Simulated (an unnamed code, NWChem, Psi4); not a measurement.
## A ladder of methods for CH6AlNO (SMILES [CH3][Al]([NH2])[OH])

CH6AlNO has 10 atoms, charge 0, and is taken as a singlet. As SMILES, `[CH3][Al]([NH2])[OH]`. The coordinates come from a PBE0-D4/def2-TZVP relaxation. This is one conformer, not always the lowest.

Quantity: the vertical ionisation energy (to the doublet cation), in eV. The values are calculated.

```
                                level                    kind  program  value (eV)  CPU time (all runs)
     PBE/6-31G* (spherical functions)                     GGA  unnamed        9.08                 13 s
   B3LYP/6-31G* (spherical functions)           global hybrid   NWChem        9.42                    -
   BHLYP/6-31G* (spherical functions)           global hybrid     Psi4        9.37                    -
 r2SCAN0/6-31G* (spherical functions)         hybrid meta-GGA  unnamed        9.42                 22 s
   HSE06/6-31G* (spherical functions)  range-separated hybrid  unnamed        9.41                 19 s
PBE-QIDH/6-31G* (spherical functions)           double hybrid  unnamed        9.50                 11 s
RPA@PBE0/6-31G* (spherical functions)                     RPA  unnamed        9.23                 24 s
     MP2/6-31G* (spherical functions)     perturbation theory  unnamed        9.38                  5 s
```

The values span 9.08 to 9.50 eV. Times are those of the runs behind each value, whatever else they computed, on shared processors: orders of magnitude only.

Wall time of the runs with 10 atoms in the input: unnamed code (12 runs), 1.2 to 19 s each on one thread of AMD EPYC 9R45 (Zen 5). The hosts were shared with other jobs. The unnamed code was a development build.
